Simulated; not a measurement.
No3+, configuration [Rn] 5f13.

Calculated with a radial shooting solver on a logarithmic mesh with Libxc functionals: Dirac Kohn-Sham, PBE, spin-unpolarised, spherical densities, finite nucleus; open shells fill j = l - 1/2 first; Fermi nuclear charge, rms radius 5.9 fm (estimated from 0.836 A^(1/3) + 0.57 fm).

Energy parts (eV):
total: -1000235.72
kinetic: 1306386.88
electron-nucleus: -2655437.04
Hartree: 364659.77
exchange-correlation: -15845.33

Orbitals (lengths in bohr, moments of r in powers of bohr; r(max) is where P^2 peaks):
orbital,occ.,eigenvalue (eV),<r>,r(max)
1s1/2,2,-149498.9,0.01162,0.006636
2s1/2,2,-29106.81,0.04784,0.04114
2p1/2,2,-28220.81,0.03804,0.02831
2p3/2,4,-21734.83,0.04974,0.03864
3s1/2,2,-7599.987,0.1253,0.1170
3p1/2,2,-7182.499,0.1169,0.1074
3p3/2,4,-5648.295,0.1377,0.1276
3d3/2,4,-4992.219,0.1180,0.09730
3d5/2,6,-4702.188,0.1240,0.1025
4s1/2,2,-2066.888,0.2700,0.2592
4p1/2,2,-1870.299,0.2666,0.2540
4p3/2,4,-1450.128,0.3060,0.2920
4d3/2,4,-1140.566,0.2991,0.2784
4d5/2,6,-1066.867,0.3103,0.2888
4f5/2,6,-658.9586,0.2921,0.2400
4f7/2,8,-638.2431,0.2974,0.2445
5s1/2,2,-500.9355,0.5463,0.5250
5p1/2,2,-418.4444,0.5611,0.5343
5p3/2,4,-307.7704,0.6434,0.6093
5d3/2,4,-187.1353,0.6997,0.6420
5d5/2,6,-170.8625,0.7275,0.6651
6s1/2,2,-93.4259,1.196,1.095
6p1/2,2,-68.2726,1.321,1.180
6p3/2,4,-50.6166,1.579,1.395
5f5/2,6,-37.6617,0.9939,0.7738
5f7/2,7,-35.1985,1.026,0.7904

The highest occupied level is 5f7/2 at -35.198 eV. The density falls to 0.001 e/bohr^3 at r = 3.27 bohr. For comparison, the ionisation energy in NIST's Atomic Spectra Database is 41.5 eV (semi-empirical). In exact Kohn-Sham theory the highest level is minus the ionisation energy, but local and semilocal functionals leave it too shallow, through self-interaction and a potential that decays too fast; potentials with the right tail come closer. The electron density at the nucleus is 1.449e+07 e/bohr^3. Summed over all electrons, <r^2> = 47.08 bohr^2, which gives a Langevin (diamagnetic) susceptibility term of -37.3 x 10^-6 cm^3/mol.

Beside tabulated values, note that spin-unpolarised runs miss the spin-polarisation part of the exchange energy of open shells.

Time and hardware: the run behind this took 0.24 s on one thread (processor not recorded).
